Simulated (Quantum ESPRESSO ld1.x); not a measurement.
Th+, 89 electrons, occupied as [Rn] 7s2 7d1 (not the ground configuration).

Method: Dirac Kohn-Sham, PBE, spin-unpolarised, spherical densities, point nucleus; open shells fill j = l - 1/2 first; computed with ld1.x of Quantum ESPRESSO 7.5.

Energy parts (hartree):
| part | energy |
|---|---|
| total | -26536.00 |
| kinetic | 32189.29 |
| electron-nucleus | -68155.91 |
| Hartree | 9889.74 |
| exchange-correlation | -459.11 |

Orbitals (lengths in bohr, moments of r in powers of bohr; <r^-3> diverges for s and p1/2; r(max) is where P^2 peaks):
| orbital | occ. | eigenvalue (hartree) | r(max) | <r^-3> |
|---|---|---|---|---|
| 1s1/2 | 2 | -4036.14 | 0.008435 | - |
| 2s1/2 | 2 | -747.947 | 0.05016 | - |
| 2p1/2 | 2 | -720.539 | 0.03601 | - |
| 2p3/2 | 4 | -594.310 | 0.04469 | 32620 |
| 3s1/2 | 2 | -187.745 | 0.1414 | - |
| 3p1/2 | 2 | -175.338 | 0.1311 | - |
| 3p3/2 | 4 | -146.425 | 0.1484 | 8013 |
| 3d3/2 | 4 | -126.696 | 0.1144 | 1422 |
| 3d5/2 | 6 | -120.767 | 0.1190 | 1108 |
| 4s1/2 | 2 | -47.5290 | 0.3154 | - |
| 4p1/2 | 2 | -41.9858 | 0.3116 | - |
| 4p3/2 | 4 | -34.5342 | 0.3455 | 2086 |
| 4d3/2 | 4 | -25.6810 | 0.3337 | 345.1 |
| 4d5/2 | 6 | -24.3036 | 0.3436 | 261.9 |
| 4f5/2 | 6 | -12.6926 | 0.2942 | 63.47 |
| 4f7/2 | 8 | -12.3414 | 0.2986 | 59.57 |
| 5s1/2 | 2 | -10.8081 | 0.6607 | - |
| 5p1/2 | 2 | -8.70096 | 0.6820 | - |
| 5p3/2 | 4 | -6.99400 | 0.7537 | 476.0 |
| 5d3/2 | 4 | -3.91836 | 0.8215 | 64.03 |
| 5d5/2 | 6 | -3.66715 | 0.8454 | 48.00 |
| 6s1/2 | 2 | -2.11464 | 1.412 | - |
| 6p1/2 | 2 | -1.50082 | 1.541 | - |
| 6p3/2 | 4 | -1.20196 | 1.720 | 81.65 |
| 7s1/2 | 2 | -0.46348 | 3.235 | - |
| 7d3/2 | 1 | -0.13541 | 6.528 | 0.9666 |
| 7d5/2 | 0 | -0.13159 | 6.703 | 0.7428 |

The highest occupied level is 7d3/2 at -3.685 eV. The density falls to 0.001 e/bohr^3 at r = 5.23 bohr.

The calculation behind this took 0.99 s of wall time on one thread of Intel Xeon at 2.6 GHz. The host was shared, so the time is rough.
